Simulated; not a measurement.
Neutral francium inside a hard spherical wall (all orbitals vanish at R), configuration held at [Rn] 7s1 and not refilled when levels cross. All-electron calculation, scalar-relativistic Kohn-Sham, r2SCAN, spin-unpolarised, spherical densities, finite nucleus; meta-GGA in the generalised Kohn-Sham scheme; Fermi nuclear charge, rms radius 5.6951 fm. Program: a radial shooting solver on a logarithmic mesh with Libxc functionals. Eigenvalues in eV, with the zero of energy where the potential of the charges vanishes at infinity; a dash marks a level that is unbound or too diffuse for the functional's potential to be trusted. A positive occupied level is held by the wall or, in an anion where self-interaction has pushed it up, behind a barrier. The pressure on the wall is -dE/dV.

R (bohr)  E (hartree)  kinetic (hartree)    e(5d)    e(6s)    e(6p)   e(7s)  e(7p, empty)  e(6d, empty)  pressure (GPa)
free      -24251.3047          27898.209  -59.082  -29.408  -12.816  -2.119        -0.491             -               0
20        -24251.3047          27898.209  -59.081  -29.407  -12.815  -2.118        -0.484         0.039        < 0.0001
8         -24251.2719          27898.366  -58.114  -28.452  -11.908  -0.808         2.581         1.563           0.805
6         -24251.1627          27898.827  -56.779  -27.226  -10.795   2.508         8.688         3.858            7.71
3         -24246.4564          27917.720  -35.406   -8.436   11.929  71.760        97.678        41.544            2040
2.5       -24239.8224          27941.913  -20.019   10.211   36.571  137.51        174.00        77.781            8020
2         -24219.6893          28011.595   12.564   61.516   102.29  290.28        344.90        164.43           41300
1.5       -24142.5772          28251.879   102.86   241.66   315.69  715.41        803.65        411.92          312000

Run times: 8 timed runs behind this needed 0.14 to 0.17 s of wall time each (median 0.15 s), on one thread (processor not recorded).
